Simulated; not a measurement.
The numbers below are computed, except where a source is named.
Pm3+, 58 electrons, occupied as [Kr] 4d10 4f5 5s2 5p5 (not the ground configuration).

Level of theory: Dirac Kohn-Sham, BLYP, spin-unpolarised, spherical densities, finite nucleus; open shells fill j = l - 1/2 first; Fermi nuclear charge, rms radius 4.962 fm (a radial shooting solver on a logarithmic mesh with Libxc functionals).

Energy parts (Ry):
| part | energy |
|---|---|
| total | -20050.5210 |
| kinetic | 21679.9989 |
| electron-nucleus | -48945.5422 |
| Hartree | 7674.5271 |
| exchange-correlation | -459.5048 |

Orbitals (lengths in bohr, moments of r in powers of bohr; r(90%) holds 90 % of the orbital's charge):
| orbital | occ. | eigenvalue (Ry) | r(90%) | <r> | <1/r> | <r^4> |
|---|---|---|---|---|---|---|
| 1s1/2 | 2 | -3307.915 | 0.0419 | 0.02318 | 67.42 | 1.417e-06 |
| 2s1/2 | 2 | -539.1839 | 0.153 | 0.09845 | 15.99 | 0.0002288 |
| 2p1/2 | 2 | -510.7654 | 0.136 | 0.08244 | 15.97 | 0.0001427 |
| 2p3/2 | 4 | -469.5711 | 0.144 | 0.08895 | 14.30 | 0.0001824 |
| 3s1/2 | 2 | -119.0158 | 0.382 | 0.2602 | 5.803 | 0.009090 |
| 3p1/2 | 2 | -106.8212 | 0.375 | 0.2498 | 5.718 | 0.008354 |
| 3p3/2 | 4 | -98.53890 | 0.393 | 0.2624 | 5.297 | 0.01005 |
| 3d3/2 | 4 | -77.32368 | 0.366 | 0.2339 | 5.169 | 0.007464 |
| 3d5/2 | 6 | -75.52822 | 0.371 | 0.2378 | 5.063 | 0.007905 |
| 4s1/2 | 2 | -25.16426 | 0.853 | 0.5931 | 2.414 | 0.2299 |
| 4p1/2 | 2 | -20.52622 | 0.886 | 0.6084 | 2.308 | 0.2661 |
| 4p3/2 | 4 | -18.71903 | 0.927 | 0.6371 | 2.166 | 0.3198 |
| 4d3/2 | 4 | -11.08934 | 1.03 | 0.6831 | 1.945 | 0.4800 |
| 4d5/2 | 6 | -10.76855 | 1.04 | 0.6934 | 1.910 | 0.5095 |
| 5s1/2 | 2 | -4.95006 | 2.04 | 1.422 | 0.9355 | 7.533 |
| 5p1/2 | 2 | -3.67959 | 2.30 | 1.584 | 0.8302 | 12.11 |
| 5p3/2 | 3 | -3.42129 | 2.42 | 1.665 | 0.7829 | 14.76 |
| 4f5/2 | 5 | -2.05700 | 1.71 | 0.9875 | 1.344 | 4.354 |
| 4f7/2 | 0 | -2.02113 | 1.73 | 0.9998 | 1.329 | 4.603 |
| 5d3/2 | 0 | -1.76030 | 3.43 | 2.292 | 0.5570 | 57.80 |
| 5d5/2 | 0 | -1.73470 | 3.48 | 2.325 | 0.5482 | 60.95 |
| 6s1/2 | 0 | -1.59786 | 4.60 | 3.271 | 0.3926 | 196.8 |
| 6p1/2 | 0 | -1.27383 | 5.26 | 3.720 | 0.3460 | 333.8 |
| 6p3/2 | 0 | -1.22310 | 5.45 | 3.852 | 0.3341 | 383.2 |

The highest occupied level is 4f5/2 at -27.987 eV. The density falls to 0.001 e/bohr^3 at r = 3.39 bohr. Summed over all electrons, <r^2> = 36.34 bohr^2, which gives a Langevin (diamagnetic) susceptibility term of -28.8 x 10^-6 cm^3/mol. The electron density at the nucleus is 4.929e+05 e/bohr^3.

Time and hardware: the run behind this took 0.22 s (wall time) on one thread (processor not recorded).
